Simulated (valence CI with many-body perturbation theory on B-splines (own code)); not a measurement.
Fl XXXIII: what each term of the Hamiltonian does

Calculated by relativistic CI+MBPT: four valence electrons over a frozen Dirac-Fock core [Xe] 4f14 5d10, radial functions for each j: 8 s, 8 p, 9 d, 9 f, 6 g, 3 h, 2 i, with the one-electron correlation potential Σ1, the two-electron term Σ2, the three-electron term Σ3, Breit, model QED; selected CI, second order for the rest (own B-spline code, finite nucleus).

No measured spectrum was set against this ion. As an estimate, large intervals hold to a few tenths of a per cent, small ones and those within an open d or f shell to about a per cent. Core correlation moves these levels by up to 15000 cm⁻¹, and in measured spectra 5 to 20 % of such shifts remained as error; rates that hang on mixing are uncertain with them. The start configuration was taken from a lighter ion of the sequence.

Each rung adds one term. CI alone is the Dirac-Coulomb CI over the frozen core; QED comes last and gives the full result, which names the levels. Energies are above (5f5/2^4) J=4 on the same rung, in cm⁻¹. A blank means that the level has no clear partner on that rung.

Levels are named by their leading jj configuration (3d3/2^4 stands for four electrons in 3d with j = 3/2), which in mixed levels can hold well under half, so a name can repeat and another be missing. Letters in brackets count levels of one name in rising energy.

```csv
Level,CI alone
(5f5/2^4) J=2,21256
(5f5/2^3 5f7/2) J=5 [a],62804
(5f5/2^4) J=0,68026
(5f5/2^3 5f7/2) J=4 [a],75917
(5f5/2^3 5f7/2) J=1 [a],79192
(5f5/2^3 5f7/2) J=6 [a],84487
(5f5/2^3 5f7/2) J=3 [a],86599
(5f5/2^3 5f7/2) J=2 [a],88040
(5f5/2^3 5f7/2) J=7,90384
(5f5/2^3 5f7/2) J=3 [b],90482
(5f5/2^3 5f7/2) J=8,94216
(5f5/2^3 5f7/2) J=2 [b],96698
(5f5/2^3 6s) J=4,79907
(5f5/2^3 5f7/2) J=5 [b],107004
(5f5/2^3 5f7/2) J=4 [b],118399
(5f5/2^3 6s) J=5,91841
```

What do these energies become with core correlation, Breit and QED?

(5f5/2^4) J=2 21022 (-234); (5f5/2^3 5f7/2) J=5 [a] 63696 (+891); (5f5/2^4) J=0 66758 (-1268); (5f5/2^3 5f7/2) J=4 [a] 76598 (+681); (5f5/2^3 5f7/2) J=1 [a] 80292 (+1101); (5f5/2^3 5f7/2) J=6 [a] 83936 (-552); (5f5/2^3 5f7/2) J=3 [a] 87460 (+861); (5f5/2^3 5f7/2) J=2 [a] 88316 (+276); (5f5/2^3 5f7/2) J=7 88363 (-2021); (5f5/2^3 5f7/2) J=3 [b] 90694 (+211); (5f5/2^3 5f7/2) J=8 91372 (-2844); (5f5/2^3 5f7/2) J=2 [b] 97096 (+397); (5f5/2^3 6s) J=4 104839 (+24932); (5f5/2^3 5f7/2) J=5 [b] 105760 (-1244); (5f5/2^3 5f7/2) J=4 [b] 117153 (-1246); (5f5/2^3 6s) J=5 117867 (+26026).

How does the ionisation energy move along the ladder, and which term matters most?

CI alone 924.81, + Σ1 927.88, + Σ2 931.73, + Σ3 931.65, + Breit 931.40, + QED 931.51 eV. The largest step is Σ2, 3.85 eV.

Cost: the calculation behind this took 7.2 min (wall time) on one thread of Arm Neoverse V1. The host was shared, so the time is rough.
